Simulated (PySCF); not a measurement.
A GIAO shielding run with PySCF (density fitting, scalar relativity only through the core potential, gas phase) on `[CH3][In]([CH3])([CH3])<-[AsH3]`, C₃H₁₂AsIn:

```
$ OMP_NUM_THREADS=1 python probes_run.py task.json out

{"job": {"kind": "nmr", "xc": "KT2", "basis": {"default": "pcSseg-1", "In": "def2-TZVP"}, "pop": false}, "charge": 0, "multiplicity": 1}
In    -0.012603    -0.004070    -0.695051
As     0.018975    -0.016823     2.307140
H      0.750510     1.091844     3.038224
H      0.637634    -1.145319     3.109108
H     -1.243367     0.074428     3.142527
C      2.164897     0.012719    -0.850155
H      2.458831    -0.086105    -1.907505
H      2.613193    -0.830565    -0.302562
H      2.593967     0.950986    -0.467650
C     -1.112886     1.876953    -0.822807
H     -1.146354     2.211893    -1.872119
H     -0.624988     2.670962    -0.237097
H     -2.150189     1.764512    -0.473421
C     -1.095930    -1.885571    -0.911374
H     -2.042226    -1.868732    -0.349287
H     -0.496373    -2.742508    -0.569479
H     -1.342841    -2.048404    -1.972750
```

Hardware: 1 thread of an Intel Xeon 6975P-C, shared host.

(1) How large is the calculation?

(2) How long does it take, and how much memory does it need?

(3) And these other runs on the same molecule and hardware: GIAO shielding at PBE0/pcSseg-1 (def2-TZVP on In)?

Results:

(1) 84 electrons, 202 basis functions and 1098 auxiliary functions.

(2) 34 s of wall time, with 15 SCF cycles; peak memory 1.1 GiB. Times on a shared host scatter by some tens of per cent.

(3) PBE0/pcSseg-1 (def2-TZVP on In): 202 functions, 31 s.
